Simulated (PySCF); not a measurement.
At⁷⁰⁺ (astatine, charge +70) across methods

[Ne] 3s2 3p3, high-spin 4S determinant. All numbers are calculated (PySCF 2.14, scalar relativity by spin-free X2C-1e, in an even-tempered Gaussian basis (17 s from 23 bohr⁻², ratio 2.5; 12 p from 30 bohr⁻², ratio 2.5; 4 d from 110 bohr⁻², ratio 2.7; 4 f from 170 bohr⁻², ratio 2.7)).

```csv
method,E (hartree),mean ε 3s α (eV),mean ε 3s β (eV),mean ε 3p α (eV),Σ⟨r²⟩ (bohr²),⟨S²⟩
PW91,-16804.13,-9357.7,-9314.4,-8642.7,0.1710,3.750
UHF,-16800.45750,-9469.5,-9367.7,-8715.8,0.1711,3.750
BP86,-16804.92,-9357.8,-9315.4,-8642.6,0.1710,3.750
PBE0,-16802.59,-9385.7,-9327.4,-8660.8,0.1710,3.750
LDA,-16789.24,-9350.1,-9309.9,-8638.7,0.1711,3.750
PBE,-16803.10,-9357.3,-9313.2,-8642.0,0.1710,3.750
```

(1) Estimate the same row for r2SCAN.

Spin-orbit coupling, which splits the p, d and f shells strongly at this Z, is absent. Spin-orbit coupling is strong in this species (close to jj coupling), so the high-spin LS determinant is a model state, not a physical level.

Answers

(1) E (hartree) = -16802.71; mean ε 3s α (eV) = -9372.4; mean ε 3s β (eV) = -9313.1; mean ε 3p α (eV) = -8649.2; Σ⟨r²⟩ (bohr²) = 0.1711; ⟨S²⟩ = 3.750.
